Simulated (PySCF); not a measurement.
C4H9 (SMILES [CH2]C(C)C), doublet, at a GFN2-xTB geometry. Base run: CAMB3LYP/3-21G run with PySCF.

Here is a job for PySCF.
```python
from pyscf import gto, scf, dft

mol = gto.M(
    atom='''
C     0.00343895    0.02707874    0.36145372
H     0.01593184   -0.10399431    1.46074042
C     0.00475813    1.46920007    0.05225443
H    -0.91648563    2.00955334   -0.04081729
H     0.92724045    2.01071965   -0.02101528
C     1.25810793   -0.66327342   -0.18430821
H     1.28125383   -0.59348488   -1.26953638
H     2.15523034   -0.19293024    0.21094343
H     1.26733551   -1.71452144    0.09490627
C    -1.26527340   -0.65633136   -0.15779662
H    -1.31206581   -0.58413275   -1.24212382
H    -1.27317201   -1.70816785    0.11918081
H    -2.15145821   -0.18308581    0.25810204
''',
    basis='3-21g',
    spin=1,
    verbose=4,
)

mf = dft.UKS(mol)
mf.xc = 'camb3lyp'
mf.kernel()
```

Variants of this job, named by their change:

```json
[
 {"change": "base", "ΔE vs base (µEh)": "0.0", "grid points": "144744", "electrons on the grid": "32.99997"},
 {"change": "grids.radi_method = mura_knowles", "ΔE vs base (µEh)": "0.0", "grid points": "138480", "electrons on the grid": "32.99997"},
 {"change": "grids.radi_method = gauss_chebyshev", "ΔE vs base (µEh)": "0.2", "grid points": "141328", "electrons on the grid": "32.99997"},
 {"change": "grids.prune = dft.gen_grid.sg1_prune", "ΔE vs base (µEh)": "17.5", "grid points": "64120", "electrons on the grid": "32.99982"},
 {"change": "grids.level = 4", "ΔE vs base (µEh)": "-3.7", "grid points": "255808", "electrons on the grid": "33.00000"},
 {"change": "grids.becke_scheme = stratmann", "ΔE vs base (µEh)": "-0.4", "grid points": "144744", "electrons on the grid": "32.99997"},
 {"change": "grids.atom_grid = (99, 590)", "ΔE vs base (µEh)": "-3.6", "grid points": "424304", "electrons on the grid": "33.00000"},
 {"change": "grids.atom_grid = (75, 302)", "ΔE vs base (µEh)": "-0.1", "grid points": "190016", "electrons on the grid": "32.99997"},
 {"change": "grids.atom_grid = (30, 110)", "ΔE vs base (µEh)": "-70.0", "grid points": "32040", "electrons on the grid": "33.00087"},
 {"change": "small_rho_cutoff = 0", "ΔE vs base (µEh)": "0.0", "grid points": "144744", "electrons on the grid": "32.99997"},
 {"change": "grids.prune = dft.gen_grid.treutler_prune", "ΔE vs base (µEh)": "-1.2", "grid points": "123720", "electrons on the grid": "32.99997"}
]
```

Open shells are given as the SCF converged; they aren't shown to be the lowest states, and a large step between rows can be another state.
